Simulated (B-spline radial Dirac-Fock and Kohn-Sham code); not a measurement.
**Core and valence levels of Np⁵⁶⁺**

System: Np⁵⁶⁺, configuration [Kr] 4d1; nuclear rms radius 5.7436 fm (A = 237).

Model: multi-electron Dirac-Fock with separately optimised hole states, Breit and Lamb-shift corrections added in first order. Program: a radial B-spline solver. Correlation and solid-state effects are left out. Energies are counted from the vacuum level.

All terms are in eV, carry their sign (relaxation lowers the binding energy) and add up to the binding energy; ⟨r⟩ is the mean radius of the orbital in the initial state.

| subshell | −ε (Koopmans) | relaxation | Gaunt | retardation | QED | binding energy | ⟨r⟩ (bohr) |
| --- | --- | --- | --- | --- | --- | --- | --- |
| 1s | 122675.1 | -66.65 | -556.39 | 54.51 | -266.15 | 121840.4 | 0.013 |
| 2s | 25728.8 | -26.24 | -69.62 | 5.58 | -44.43 | 25594.1 | 0.056 |
| 2p1/2 | 24907.9 | -31.66 | -114.71 | 10.71 | -3.72 | 24768.6 | 0.045 |
| 2p3/2 | 20857.9 | -25.92 | -72.87 | 17.16 | -5.87 | 20770.4 | 0.055 |
| 3s | 8808.2 | -6.22 | -15.42 | 1.36 | -10.78 | 8777.2 | 0.143 |
| 3p1/2 | 8445.0 | -7.21 | -24.67 | 2.03 | -1.24 | 8413.9 | 0.134 |
| 3p3/2 | 7467.8 | -5.66 | -15.58 | 3.82 | -1.67 | 7448.7 | 0.151 |
| 3d3/2 | 6909.4 | -7.67 | -11.41 | 1.13 | 0.71 | 6892.1 | 0.130 |
| 3d5/2 | 6712.2 | -7.03 | -8.28 | 1.24 | 0.23 | 6698.3 | 0.135 |
| 4s | 4146.2 | -0.85 | -5.18 | 0.56 | -3.53 | 4137.2 | 0.288 |
| 4p1/2 | 3972.5 | -0.99 | -7.99 | 0.74 | -0.39 | 3963.9 | 0.283 |
| 4p3/2 | 3649.0 | -0.77 | -5.12 | 1.38 | -0.56 | 3643.9 | 0.308 |
| 4d | 3377.6 | -0.85 | -2.93 | 0.54 | 0.12 | 3374.5 | 0.301 |

For the deepest level, K (1s), the Breit terms make up -0.412 % of the binding energy, QED -0.218 % and orbital relaxation -0.055 %.

Spin-orbit splittings: 2p 3998.2 eV, 3p 965.2 eV, 3d 193.8 eV, 4p 320.0 eV.

Going to the tabulated ground configuration of the next ion removes an electron from N4,5 (4d), computed at 3374.5 eV. NIST lists 3413 ± 5 eV as the ionisation energy of this species (theoretical), +38.50 eV from the computed value. Where a p, d or f shell is open in either ion the computed value averages over both j values and all terms, while the table refers to the lowest levels; that difference holds spin-orbit splitting (largest in heavy or highly charged ions), term energies where several electrons share open shells, and correlation, and it can reach 10 % or more.
